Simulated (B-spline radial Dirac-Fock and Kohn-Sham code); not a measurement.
**Electron momentum distribution of U⁸⁶⁺: Compton profiles**

System: U⁸⁶⁺, [He] 2s2 2p2.

The computed values come from a radial atomic solver: the impulse approximation on relativistic Hartree-Fock (Dirac-Fock) wave functions, averaged over the configuration. pz is in atomic units of momentum; subshell profiles are per electron, for a selection of subshells; open shells are spread over both j values by their weights.

```
 pz   J total  J 1s1/2   J 2s1/2   J 2p1/2   J 2p3/2
  0   0.09365  0.00740    0.0256    0.0123    0.0145
1.2   0.09344  0.00739    0.0255    0.0123    0.0145
1.4   0.09337  0.00739    0.0255    0.0123    0.0145
1.6   0.09328  0.00739    0.0255    0.0123    0.0145
1.8   0.09318  0.00739    0.0254    0.0123    0.0145
  2   0.09307  0.00739    0.0254    0.0123    0.0145
2.5   0.09275  0.00739    0.0252    0.0123    0.0145
  3   0.09236  0.00738    0.0250    0.0123    0.0145
  4   0.09137  0.00737    0.0245    0.0123    0.0145
  5   0.09011  0.00735    0.0239    0.0123    0.0145
  7   0.08689  0.00730    0.0224    0.0123    0.0145
 10   0.08058  0.00720    0.0195    0.0122    0.0143
 15   0.06769  0.00697    0.0140    0.0117    0.0134
 20   0.05436  0.00666   0.00899    0.0108    0.0119
 30   0.03322  0.00588   0.00287   0.00799   0.00780
 40   0.02110  0.00500  0.000970   0.00514   0.00430
 60   0.01063  0.00334  0.000656   0.00178   0.00109
100  0.003639  0.00133  0.000355  0.000246  8.61e-05
```

J(0) = 0.09365. The 2s1/2 subshell gives the largest part, 55 %.

Mean momentum ⟨p⟩ by subshell (a.u.): 1s1/2 112, 2s1/2 41.1, 2p1/2 53.0, 2p3/2 43.0.
